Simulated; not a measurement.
Values are calculated unless marked as measured or tabulated.
Ionisation of the hassium ion Hs11+, [Rn] 5f11, to [Rn] 5f10 as the strength of local exchange is varied. Code: a radial shooting solver on a logarithmic mesh with Libxc functionals. Model: non-relativistic Kohn-Sham, Slater X-alpha exchange (alpha = 2/3 is LDA exchange), no correlation, spin-unpolarised, spherical densities, point nucleus; relativity is left out, which matters for an element this heavy.

[
 {"alpha": "0.667", "E(Hs11+) (hartree)": "-37499.9105", "exchange (hartree)": "-535.3806", "IE (eV)": "253.72", "-e of the level emptied (eV)": "240.08 (5f)", "<r> of it (bohr)": "0.7210"},
 {"alpha": "0.685", "E(Hs11+) (hartree)": "-37514.3611", "exchange (hartree)": "-550.0285", "IE (eV)": "254.78", "-e of the level emptied (eV)": "241.13 (5f)", "<r> of it (bohr)": "0.7201"},
 {"alpha": "0.76", "E(Hs11+) (hartree)": "-37574.6288", "exchange (hartree)": "-611.1743", "IE (eV)": "259.26", "-e of the level emptied (eV)": "245.53 (5f)", "<r> of it (bohr)": "0.7162"},
 {"alpha": "0.765", "E(Hs11+) (hartree)": "-37578.6499", "exchange (hartree)": "-615.2572", "IE (eV)": "259.55", "-e of the level emptied (eV)": "245.82 (5f)", "<r> of it (bohr)": "0.7160"},
 {"alpha": "0.788", "E(Hs11+) (hartree)": "-37597.1521", "exchange (hartree)": "-634.0488", "IE (eV)": "260.93", "-e of the level emptied (eV)": "247.18 (5f)", "<r> of it (bohr)": "0.7148"},
 {"alpha": "0.795", "E(Hs11+) (hartree)": "-37602.7849", "exchange (hartree)": "-639.7713", "IE (eV)": "261.36", "-e of the level emptied (eV)": "247.59 (5f)", "<r> of it (bohr)": "0.7144"},
 {"alpha": "0.833", "E(Hs11+) (hartree)": "-37633.3769", "exchange (hartree)": "-670.8644", "IE (eV)": "263.65", "-e of the level emptied (eV)": "249.84 (5f)", "<r> of it (bohr)": "0.7125"},
 {"alpha": "0.853", "E(Hs11+) (hartree)": "-37649.4873", "exchange (hartree)": "-687.2479", "IE (eV)": "264.85", "-e of the level emptied (eV)": "251.03 (5f)", "<r> of it (bohr)": "0.7115"}
]

NIST Atomic Spectra Database: 227 +/- 2.5 eV (theoretical). The central value is not met in this range of alpha. Relativity is left out here, which matters for elements this heavy. Spin polarisation and multiplet splitting are left out, so open shells lie too high by an amount that depends on their filling.

Beside tabulated values, note that spin-unpolarised runs miss the spin-polarisation part of the exchange energy of open shells.

Timing: 16 timed runs behind this needed 0.17 to 0.18 s of wall time each (median 0.17 s), on one thread (processor not recorded).
